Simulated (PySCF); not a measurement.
Unknown compound

An unknown has the formula C$_{5}$H$_{7}$NO$_{2}$Si. Its calculated NMR data are:

1H NMR (500 MHz, computed): δ 7.45 (m, 1H), 6.87 (m, 1H), 6.58 (m, 1H), 5.18 (s, 1H), 5.18 (s, 3H).

13C{1H} NMR (computed): δ 198.0 (C), 146.5 (CH2), 135.6 (CH), 119.5 (C), 68.7 (CH).

PySCF 2.14.0 with density-fitted response routines calculation with shielding tensors at PBE0/pcSseg-1 (GIAO) and structure optimised with GFN2-xTB; one computed conformer, non-relativistic, averaged over atoms made equivalent by symmetry, fast rotation or ring inversion, no solvent model.

δ = σ(ref) − σ, references computed at the same level: 1H and 13C against TMS.

Q: Which candidate is it?
A. [H]/N=C(/CC#C[SiH3])C(=O)O
B. C=CC(=O)[C@@H](C#N)O[SiH3]
C. C=C(C#N)C[SiH2]C(=O)O
D. N#C[C@@H]1CO[SiH2]C(=O)C1
E. C=C(C#N)C[SiH2]OC=O
F. N#C[C@@H]1CO[SiH2]CC1=O

A: B. 

- The formula gives 4 degrees of unsaturation (no ring in the answer).
- 5 carbon signals for 5 carbons: no two carbons are equivalent.
- Carbon types of the structure: 2 × C, 2 × CH, 1 × CH2, leaving 3 H on heteroatoms.
- δC 198.0: ketone carbonyl carbon; the double bond to the heteroatom, with no lone-pair donor beside it, deshields it most.
- δC 146.5: β carbon of a C=C–C=O unit; conjugation with the carbonyl draws π density from the β position.
- δC 135.6: α carbon of a C=C–C=O unit; an sp2 carbon of a C=C bond.
- δC 119.5: nitrile carbon; typical of a nitrile.
- δC 68.7: sp3 CH bonded to O, α to a carbonyl; deshielded by the electronegative neighbour.

The others: [H]/N=C(/CC#C[SiH3])C(=O)O would give 2 signals for carbon-bound and other non-exchanging H, not 5; N#C[C@@H]1CO[SiH2]CC1=O would give 7 signals for carbon-bound and other non-exchanging H, not 5; N#C[C@@H]1CO[SiH2]C(=O)C1 would give 7 signals for carbon-bound and other non-exchanging H, not 5; C=C(C#N)C[SiH2]OC=O has carbons computed at 165.0, 138.5, 123.9, 123.6, 25.9, with a different DEPT pattern; C=C(C#N)C[SiH2]C(=O)O would give 4 signals for carbon-bound and other non-exchanging H, not 5.

Shifts are as computed. Against solution values, carbons near 30 ppm lie about +3 ppm off and those near 130 ppm about +5 ppm. Of 1211 compounds with measured shifts, 218 miss one by over three times the rms of a fit or turn the order of signals round; such compounds aren't used in these exercises. Multiplicities follow the n + 1 count of equivalent neighbours, as no J values were calculated; m marks all less simple cases, F and P coupling included.

Run times: 6 timed runs behind this (PBE0/pcSseg-1 NMR shielding; inputs of 16 atoms) needed 30 s to 2 min of wall time each (median 36 s), on one thread of various Arm Neoverse and Intel Xeon processors. The hosts were shared, so the times are rough.
